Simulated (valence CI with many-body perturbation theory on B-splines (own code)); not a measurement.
**Rf LXIV: what each term of the Hamiltonian does**

Calculated by configuration interaction combined with many-body perturbation theory (CI+MBPT): five valence electrons over a frozen Dirac-Fock core [Kr], a basis of 7 s, 7 p, 8 d, 6 f, 4 g, 1 h functions for each j, with the one-electron correlation potential Σ1, the two-electron term Σ2, the three-electron term Σ3, Breit, model QED; selected CI, second order for the rest (own B-spline code, finite nucleus).

The last digits are not significant, and no measured levels were compared; by estimate large intervals hold to a few tenths of a per cent, small ones and those within an open d or f shell to about a per cent. The list stops below the first excitations out of the core. Only levels of the ground parity were solved; by the run's estimate the other parity begins above the list, which can be wrong where configurations are misplaced.

Each rung adds one term. CI alone is the Dirac-Coulomb CI over the frozen core; QED comes last and gives the full result, which names the levels. Energies are above (4d3/2^4 4d5/2) J=5/2 on the same rung, in cm⁻¹.

Levels are named by their leading jj configuration (3d3/2^4 stands for four electrons in 3d with j = 3/2), which in mixed levels can hold well under half, so a name can repeat and another be missing. Letters in brackets count levels of one name in rising energy.

```csv
Level,CI alone,+ Σ1,+ Σ2,+ Σ3,+ Breit,Full
(4d3/2^3 4d5/2^2) J=5/2 [a],804925,806945,810576,811496,798540,800447
(4d3/2^3 4d5/2^2) J=7/2 [a],866563,868590,869890,869816,854997,856898
(4d3/2^3 4d5/2^2) J=3/2 [a],872773,874796,877755,877341,864876,866773
(4d3/2^3 4d5/2^2) J=11/2,883711,885755,885097,884886,866074,867971
(4d3/2^3 4d5/2^2) J=9/2,908518,910563,909971,909507,892976,894877
(4d3/2^3 4d5/2^2) J=5/2 [b],926363,928405,928856,928138,913467,915376
(4d3/2^3 4d5/2^2) J=7/2 [b],948104,950153,949301,947857,932790,934695
(4d3/2^3 4d5/2^2) J=1/2,950466,952524,953311,952194,939156,941075
(4d3/2^3 4d5/2^2) J=3/2 [b],1041440,1043500,1045550,1043230,1031130,1033050
(4d3/2^2 4d5/2^3) J=5/2 [a],1660270,1664300,1671240,1671850,1646040,1649840
(4d3/2^2 4d5/2^3) J=7/2 [a],1713450,1717500,1721780,1721710,1693820,1697630
(4d3/2^2 4d5/2^3) J=11/2,1724900,1728960,1731400,1731340,1699610,1703410
(4d3/2^2 4d5/2^3) J=9/2 [a],1730740,1734790,1737980,1737680,1707600,1711400
(4d3/2^2 4d5/2^3) J=13/2,1760080,1764150,1764680,1764100,1729090,1732900
(4d3/2^2 4d5/2^3) J=1/2,1747250,1751300,1756040,1755410,1730230,1734030
(4d3/2^2 4d5/2^3) J=3/2 [a],1754610,1758640,1766470,1765440,1739900,1743710
(4d3/2^2 4d5/2^3) J=5/2 [b],1763760,1767810,1771950,1770970,1743420,1747220
(4d3/2^2 4d5/2^3) J=9/2 [b],1795600,1799660,1804390,1803140,1773770,1777580
(4d3/2^2 4d5/2^3) J=7/2 [b],1810030,1814100,1816130,1814450,1784590,1788410
```

How does the ionisation energy move along the ladder, and which term matters most?

CI alone 4285.0, + Σ1 4287.9, + Σ2 4292.0, + Σ3 4291.9, + Breit 4289.2, + QED 4289.2 eV. The largest step is Σ2, 4.1 eV. NIST lists 4287 ± 19 eV (theoretical).

The run behind this took 2.4 min on one thread of Intel Xeon 6975P-C (Granite Rapids). The host was shared with other jobs, which can slow a run.
